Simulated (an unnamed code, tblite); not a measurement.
Forces on Cu(C2H4)Me (C3H7Cu) at its PBE-D4/def2-SVP geometry. Total charge 0; singlet.

The xTB rows come from tblite.

GFN1-xTB (tblite), largest force 0.72 eV/Å:

```xyz
11
positions Å, forces eV/Å
Cu   -0.034    0.140    0.259    0.036   -0.333   -0.597
C    -0.529   -1.011   -1.411    0.529    0.124   -0.107
C     0.784   -0.601   -1.503   -0.509   -0.216   -0.061
H    -0.795   -2.002   -1.003    0.169    0.521   -0.333
H    -1.342   -0.454   -1.907    0.486   -0.374    0.190
H     1.067    0.298   -2.078   -0.156   -0.574    0.234
H     1.614   -1.250   -1.174   -0.473    0.320   -0.288
C    -0.162    1.075    1.935   -0.087    0.334    0.637
H    -0.027    2.172    1.817   -0.093   -0.480    0.398
H     0.590    0.717    2.672   -0.465    0.406   -0.122
H    -1.165    0.917    2.391    0.563    0.272    0.050
```

GFN2-xTB (tblite), largest force 0.72 eV/Å:

```
Cu -0.002 -0.334 -0.578
C 0.226 0.218 0.236
C -0.230 0.042 0.212
H 0.196 0.559 -0.385
H 0.540 -0.416 0.184
H -0.177 -0.653 0.242
H -0.530 0.345 -0.341
C -0.054 0.111 0.245
H -0.090 -0.552 0.377
H -0.496 0.417 -0.188
H 0.617 0.264 -0.005
```

PBE0-D4/def2-TZVP (unnamed code), largest force 0.62 eV/Å:

```
Cu 0.012 -0.034 -0.070
C 0.515 0.088 -0.161
C -0.488 -0.241 -0.116
H 0.178 0.560 -0.183
H 0.469 -0.264 0.299
H -0.189 -0.472 0.346
H -0.482 0.357 -0.138
C -0.078 0.249 0.484
H -0.057 -0.518 0.072
H -0.354 0.186 -0.340
H 0.475 0.090 -0.193
```

Wall time with 11 atoms in the input: PBE0-D4/def2-TZVP single point in the unnamed code, 5.5 s on 4 threads, on Arm Neoverse V1. The hosts were shared, so the times are rough. The unnamed code was a development build.
